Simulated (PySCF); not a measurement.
Compound: C₉H₁₈.
Geometry (PBE0-D3(BJ)/def2-SVP, Å), atoms numbered from 1 in this order:
```
atom  x, y, z in Å
C1    -1.7059   -1.6163   -0.1047
C2    -1.2257   -0.1747    0.0898
C3    -2.0940    0.7478   -0.7712
C4    -1.3992    0.2109    1.5613
C5     0.2433   -0.0660   -0.3774
C6     1.2704   -0.9454    0.3434
C7     2.6296   -0.4224   -0.1386
C8     2.3891    1.0479   -0.5554
C9     0.9010    1.3153   -0.2958
H10   -1.1510   -2.3198    0.5342
H11   -1.5785   -1.9377   -1.1512
H12   -2.7742   -1.7097    0.1478
H13   -3.1593    0.6331   -0.5149
H14   -1.9791    0.5135   -1.8419
H15   -1.8299    1.8063   -0.6270
H16   -1.0950    1.2511    1.7526
H17   -0.8169   -0.4423    2.2288
H18   -2.4570    0.1193    1.8542
H19    0.2487   -0.3664   -1.4442
H20    1.1738   -0.8020    1.4326
H21    1.1381   -2.0197    0.1478
H22    3.4042   -0.5187    0.6369
H23    2.9807   -1.0118   -0.9999
H24    3.0334    1.7517   -0.0075
H25    2.6202    1.1858   -1.6231
H26    0.4736    2.0438   -1.0005
H27    0.7617    1.7278    0.7175
```

Theory: PySCF, TDDFT PBE0/def2-SVPD, vertical, gas phase, core orbitals frozen in the response.

Frontier orbitals with the atoms that hold most of them (Löwdin shares over 4%, at most four atoms; ? is withheld):

| orbital | ε (eV) | atoms |
| --- | --- | --- |
| LUMO+2 | 1.22 | H19 11%, H27 8%, H20 8%, C4 7% |
| LUMO+1 | 1.19 | C7 12%, C8 12%, H23 8%, H25 8% |
| LUMO | ? | C3 8%, C1 8%, C4 7%, C9 5% |
| HOMO | -8.50 | ? |
| HOMO-1 | -8.57 | C5 22%, C2 21%, C1 8%, C3 8% |
| HOMO-2 | -8.59 | C5 20%, H19 13%, C4 12%, C2 12% |
| HOMO-3 | -8.74 | C6 12%, C9 12%, C8 11%, C7 11% |

Task: Which atoms hold the HOMO, and with what shares?

Result: C5 (bonded to 3 C and H) 10%; C9 (bonded to 2 C and 2 H) 9%; C6 (bonded to 2 C and 2 H) 9%; C2 (bonded to 4 C) 9%.

Task: What is the LUMO energy, and the HOMO–LUMO gap?

Result: ε(LUMO) = 0.63 eV; the gap is 9.12 eV (0.3353 hartree).

Task: How does S1 compare with the orbital gap of 9.12 eV?

Result: S1 is at 8.08 eV (f = 0.0037), 1.04 eV below the gap, made of HOMO→LUMO (92%). Without the coupling terms of the response equations the lowest excitation would equal the gap.

Next come S2 at 8.18 eV (f 0.053), HOMO-1→LUMO (96%); S3 at 8.19 eV (f 0.030), HOMO-2→LUMO (95%); S4 at 8.28 eV (f 0.0015), HOMO-3→LUMO (81%), HOMO→LUMO+1 (9%); S5 at 8.63 eV (f 0.0073), HOMO→LUMO+2 (92%).

Löwdin shares depend on the basis, the more so with diffuse functions.

One conformer stands for the species.

Run time: the TDDFT PBE0/def2-SVPD run behind this (27 atoms in its input) needed 8.9 min on one thread (processor not recorded).
